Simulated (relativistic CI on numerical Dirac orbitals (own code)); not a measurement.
Computed by Dirac-Coulomb-Breit CI, orbitals from a KLI potential per configuration, model QED, unscaled Slater integrals (own radial code, finite nucleus).

The strongest absorption lines from the ground level of an ion, among the configurations computed and to levels below about 560 eV (vacuum wavelength in Å, gf): 22.493 (0.056), 24.203 (0.096), 24.264 (0.53), 24.386 (0.11), 24.503 (0.26), 24.530 (4.4), 25.070 (1.1), 25.120 (2.1).

**Question.** Which ion is it?
A. Fl⁶⁴⁺
B. No⁵⁴⁺
C. Fl⁶⁶⁺
D. Hs⁶⁰⁺

**Answer.** C. Fl⁶⁶⁺ has 48 electrons and the ground level 4s2 4p6 4d10 4f2 3H_4; the strongest line goes to 4s2 4p6 4d9 4f3 3I°_5. The pattern of lines fixes the number of electrons, and along that sequence the line energies rise steadily with the charge (about as its square where n changes within one kind of shell, about linearly where n is kept but much faster in heavy ions where fine structure, which grows about as Z⁴, sets the gap, and irregularly where shells cross), which fixes Z. Configurations outside the model, such as inner-shell arrays, can give stronger lines. At this charge energies of transitions that change n are usually good to better than 1 %, and those within a shell (Δn = 0) to a few per cent.

LS names give the leading component of a level, which can be under half, so a name can repeat, a term be missing and a line seem to break the LS rules.

The run behind this took 1.7 s (wall time) on one thread (processor not recorded).
